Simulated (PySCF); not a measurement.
In(H)(F)2(AsH3) (AsF₂H₄In), SMILES [AsH3].[F][InH][F] (of its parts, which are bonded in the computed structure), neutral, multiplicity 1.

Geometry: B3LYP-D3(BJ)/def2-SVP. The structure was generated by enumeration; whether it is a known compound was not checked. The def2 effective core potentials stand for the cores of In; spin–orbit coupling is left out.

All values below come from CAM-B3LYP/def2-TZVP in PySCF.

```
Property                                                                                                         Result
---------------------------------------------------------------------------------------------  ------------------------
total energy                                                                                        -2628.29893 hartree
highest occupied level                                                                                        -10.07 eV
lowest empty level                                                                                             -0.28 eV
orbital gap                                                                                                     9.79 eV
dipole moment                                                                                                    4.48 D
quadrupole, principal values (traceless, Buckingham form, about the centre of nuclear charge)  -11.09, -2.85, 13.95 D·Å
mean static polarisability                                                                         65.4 bohr³ (9.70 Å³)
polarisability, principal values                                                                 56.9, 59.8, 79.6 bohr³
```
